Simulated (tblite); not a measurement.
Parent: `[CH3:1][N:2]1[CH2:3][Si@@H:4]([Cl:5])[CH2:6][SiH2:7]1` with C1–N2–C3–Si4 -177°, N2–C3–Si4–Cl5 -127°, C3–Si4–C6–Si7 -4°, Si4–C6–Si7–N2 14°, C3H10ClNSi2.

Structures optimised with GFN2-xTB, isolated species. One conformer each, not checked by frequencies here.

```tsv
coordinate of the parent	value
C1–N2	1.438 Å
N2–C3	1.448 Å
C3–Si4	1.910 Å
Si4–Cl5	2.024 Å
Si4–C6	1.892 Å
C6–Si7	1.905 Å
N2–Si7	1.715 Å
C1–N2–C3	114.0°
C1–N2–Si7	122.6°
C3–N2–Si7	120.5°
N2–C3–Si4	108.8°
C3–Si4–Cl5	109.7°
C3–Si4–C6	100.6°
Cl5–Si4–C6	112.0°
Si4–C6–Si7	105.3°
N2–Si7–C6	100.3°
```

**Question.** How does the shared frame change in `[CH3:1][N:2]1[CH2:3][Si@@H:4]([Cl:5])[CH2:6][Si@H:7]1[CH3:8]` with C1–N2–C3–Si4 180°, N2–C3–Si4–Cl5 -119°, C3–Si4–C6–Si7 13°, Si4–C6–Si7–C8 -138°, C4H12ClNSi2? Atoms pair as C1 = C1, N2 = N2, C3 = C3, Si4 = Si4, Cl5 = Cl5, C6 = C6, Si7 = Si7 (parent first).

**Answer.** 
| parent | relative | value in the relative | change |
| --- | --- | --- | --- |
| C1–N2 | C1–N2 | 1.439 Å | +0.001 |
| N2–C3 | N2–C3 | 1.448 Å | 0.000 |
| C3–Si4 | C3–Si4 | 1.910 Å | 0.000 |
| Si4–Cl5 | Si4–Cl5 | 2.023 Å | -0.001 |
| Si4–C6 | Si4–C6 | 1.889 Å | -0.003 |
| C6–Si7 | C6–Si7 | 1.905 Å | 0.000 |
| N2–Si7 | N2–Si7 | 1.718 Å | +0.003 |
| C1–N2–C3 | C1–N2–C3 | 113.7° | -0.3 |
| C1–N2–Si7 | C1–N2–Si7 | 123.5° | +0.9 |
| C3–N2–Si7 | C3–N2–Si7 | 120.1° | -0.4 |
| N2–C3–Si4 | N2–C3–Si4 | 109.2° | +0.4 |
| C3–Si4–Cl5 | C3–Si4–Cl5 | 110.5° | +0.8 |
| C3–Si4–C6 | C3–Si4–C6 | 100.7° | +0.1 |
| Cl5–Si4–C6 | Cl5–Si4–C6 | 112.9° | +0.9 |
| Si4–C6–Si7 | Si4–C6–Si7 | 104.4° | -0.9 |
| N2–Si7–C6 | N2–Si7–C6 | 100.1° | -0.2 |

No shared bond changes by more than 0.004 Å. Bonds of the relative outside the shared frame: Si7–C8 1.895 Å. Point group C1 → C1.

**Question.** How does the shared frame change in `[CH3:1][N:2]1[CH2:3][Si@@H:4]([Cl:5])[CH2:6][Si@@H:7]1[CH2:8][C:9]#[N:10]` with C6–Si7–C8–C9 176°, C1–N2–C3–Si4 -177°, N2–C3–Si4–Cl5 -121°, C3–Si4–C6–Si7 -12°, Si4–C6–Si7–C8 138°, C5H11ClN2Si2? Atoms pair as C1 = C1, N2 = N2, C3 = C3, Si4 = Si4, Cl5 = Cl5, C6 = C6, Si7 = Si7 (parent first).

**Answer.** 
```json
{"parent": "C1–N2", "relative": "C1–N2", "value in the relative": "1.444 Å", "change": "+0.006"}
{"parent": "N2–C3", "relative": "N2–C3", "value in the relative": "1.451 Å", "change": "+0.003"}
{"parent": "C3–Si4", "relative": "C3–Si4", "value in the relative": "1.910 Å", "change": "0.000"}
{"parent": "Si4–Cl5", "relative": "Si4–Cl5", "value in the relative": "2.017 Å", "change": "-0.007"}
{"parent": "Si4–C6", "relative": "Si4–C6", "value in the relative": "1.892 Å", "change": "0.000"}
{"parent": "C6–Si7", "relative": "C6–Si7", "value in the relative": "1.902 Å", "change": "-0.003"}
{"parent": "N2–Si7", "relative": "N2–Si7", "value in the relative": "1.714 Å", "change": "-0.001"}
{"parent": "C1–N2–C3", "relative": "C1–N2–C3", "value in the relative": "113.7°", "change": "-0.3"}
{"parent": "C1–N2–Si7", "relative": "C1–N2–Si7", "value in the relative": "124.3°", "change": "+1.7"}
{"parent": "C3–N2–Si7", "relative": "C3–N2–Si7", "value in the relative": "118.5°", "change": "-2.0"}
{"parent": "N2–C3–Si4", "relative": "N2–C3–Si4", "value in the relative": "109.1°", "change": "+0.3"}
{"parent": "C3–Si4–Cl5", "relative": "C3–Si4–Cl5", "value in the relative": "109.5°", "change": "-0.2"}
{"parent": "C3–Si4–C6", "relative": "C3–Si4–C6", "value in the relative": "100.6°", "change": "0.0"}
{"parent": "Cl5–Si4–C6", "relative": "Cl5–Si4–C6", "value in the relative": "111.1°", "change": "-0.9"}
{"parent": "Si4–C6–Si7", "relative": "Si4–C6–Si7", "value in the relative": "103.6°", "change": "-1.7"}
{"parent": "N2–Si7–C6", "relative": "N2–Si7–C6", "value in the relative": "100.3°", "change": "0.0"}
```

Of the parent's bonds, C1–N2 and Si4–Cl5 change most and about equally (-0.007 to +0.006 Å). Bonds of the relative outside the shared frame: Si7–C8 1.917, C8–C9 1.423, C9≡N10 1.146 Å. Point group C1 → C1.

**Question.** How does the shared frame change in `[CH3:1][N:2]1[CH2:3][Si@@H:4]([Cl:5])[CH2:6][Si@H:7]1[NH2:8]` with C6–Si7–N8–H 50° and -170°, C1–N2–C3–Si4 -177°, N2–C3–Si4–Cl5 -123°, C3–Si4–C6–Si7 15°, Si4–C6–Si7–N8 -143°, C3H11ClN2Si2? Atoms pair as C1 = C1, N2 = N2, C3 = C3, Si4 = Si4, Cl5 = Cl5, C6 = C6, Si7 = Si7 (parent first).

**Answer.** 
```tsv
parent	relative	value in the relative	change
C1–N2	C1–N2	1.438 Å	0.000
N2–C3	N2–C3	1.448 Å	0.000
C3–Si4	C3–Si4	1.911 Å	+0.001
Si4–Cl5	Si4–Cl5	2.025 Å	+0.001
Si4–C6	Si4–C6	1.886 Å	-0.006
C6–Si7	C6–Si7	1.899 Å	-0.006
N2–Si7	N2–Si7	1.721 Å	+0.006
C1–N2–C3	C1–N2–C3	113.9°	-0.1
C1–N2–Si7	C1–N2–Si7	123.1°	+0.5
C3–N2–Si7	C3–N2–Si7	120.9°	+0.4
N2–C3–Si4	N2–C3–Si4	108.8°	0.0
C3–Si4–Cl5	C3–Si4–Cl5	110.3°	+0.6
C3–Si4–C6	C3–Si4–C6	101.0°	+0.4
Cl5–Si4–C6	Cl5–Si4–C6	113.0°	+1.0
Si4–C6–Si7	Si4–C6–Si7	104.3°	-1.0
N2–Si7–C6	N2–Si7–C6	100.2°	-0.1
```

Of the parent's bonds, Si4–C6, C6–Si7 and N2–Si7 change most and about equally (-0.006 to +0.006 Å). Bonds of the relative outside the shared frame: Si7–N8 1.722 Å. Point group C1 → C1.

**Question.** How does the shared frame change in `[CH3:1][N:2]1[CH2:3][Si@@H:4]([Cl:5])[CH2:6][Si@H:7]1[C:8]#[N:9]` with C1–N2–C3–Si4 -178°, N2–C3–Si4–Cl5 -125°, C3–Si4–C6–Si7 14°, Si4–C6–Si7–C8 -133°, C4H9ClN2Si2? Atoms pair as C1 = C1, N2 = N2, C3 = C3, Si4 = Si4, Cl5 = Cl5, C6 = C6, Si7 = Si7 (parent first).

**Answer.** 
```
    parent    relative  value in the relative  change
     C1–N2       C1–N2                1.440 Å  +0.002
     N2–C3       N2–C3                1.448 Å   0.000
    C3–Si4      C3–Si4                1.913 Å  +0.003
   Si4–Cl5     Si4–Cl5                2.017 Å  -0.007
    Si4–C6      Si4–C6                1.896 Å  +0.004
    C6–Si7      C6–Si7                1.898 Å  -0.007
    N2–Si7      N2–Si7                1.709 Å  -0.006
  C1–N2–C3    C1–N2–C3                 114.3°    +0.3
 C1–N2–Si7   C1–N2–Si7                 124.0°    +1.4
 C3–N2–Si7   C3–N2–Si7                 120.8°    +0.3
 N2–C3–Si4   N2–C3–Si4                 109.5°    +0.7
C3–Si4–Cl5  C3–Si4–Cl5                 110.6°    +0.9
 C3–Si4–C6   C3–Si4–C6                 100.5°    -0.1
Cl5–Si4–C6  Cl5–Si4–C6                 113.4°    +1.4
Si4–C6–Si7  Si4–C6–Si7                 104.1°    -1.2
 N2–Si7–C6   N2–Si7–C6                 101.2°    +0.9
```

Of the parent's bonds, Si4–Cl5, C6–Si7 and N2–Si7 change most and about equally (-0.007 to -0.006 Å). Bonds of the relative outside the shared frame: Si7–C8 1.872, C8≡N9 1.145 Å. Point group C1 → C1.

**Question.** How does the shared frame change in `[CH3:1][NH:2][Si@@H:3]1[CH2:4][Si@@H:5]([Cl:6])[CH2:7][N:8]1[CH3:9]` with C1–N2–Si3–C4 -70°, N2–Si3–C4–Si5 -120°, Si3–C4–Si5–Cl6 -122°, C4–Si5–C7–N8 20°, Si5–C7–N8–C9 177°, C4H13ClN2Si2? Atoms pair as C1 = C9, N2 = N8, C3 = C7, Si4 = Si5, Cl5 = Cl6, C6 = C4, Si7 = Si3 (parent first).

**Answer.** 
| parent | relative | value in the relative | change |
| --- | --- | --- | --- |
| C1–N2 | C9–N8 | 1.438 Å | 0.000 |
| N2–C3 | N8–C7 | 1.445 Å | -0.003 |
| C3–Si4 | C7–Si5 | 1.906 Å | -0.004 |
| Si4–Cl5 | Si5–Cl6 | 2.026 Å | +0.002 |
| Si4–C6 | Si5–C4 | 1.888 Å | -0.004 |
| C6–Si7 | C4–Si3 | 1.901 Å | -0.004 |
| N2–Si7 | N8–Si3 | 1.717 Å | +0.002 |
| C1–N2–C3 | C9–N8–C7 | 113.5° | -0.5 |
| C1–N2–Si7 | C9–N8–Si3 | 122.6° | 0.0 |
| C3–N2–Si7 | C7–N8–Si3 | 118.0° | -2.5 |
| N2–C3–Si4 | N8–C7–Si5 | 108.5° | -0.3 |
| C3–Si4–Cl5 | C7–Si5–Cl6 | 109.5° | -0.2 |
| C3–Si4–C6 | C7–Si5–C4 | 100.9° | +0.3 |
| Cl5–Si4–C6 | Cl6–Si5–C4 | 112.7° | +0.7 |
| Si4–C6–Si7 | Si5–C4–Si3 | 104.0° | -1.3 |
| N2–Si7–C6 | N8–Si3–C4 | 102.1° | +1.8 |

Of the parent's bonds, N2–C3, C3–Si4, Si4–C6 and C6–Si7 change most and about equally (-0.004 to -0.003 Å). Bonds of the relative outside the shared frame: C1–N2 1.442, N2–Si3 1.719 Å. Point group C1 → C1.

All values are computed, not measured.

Run times: 6 timed runs behind this (GFN2-xTB geometry optimisation; inputs of 17 to 22 atoms) took 0.76 to 3.2 s of wall time each (median 1.3 s), on one thread of Arm Neoverse V1. The hosts were shared with other jobs, which can slow a run.
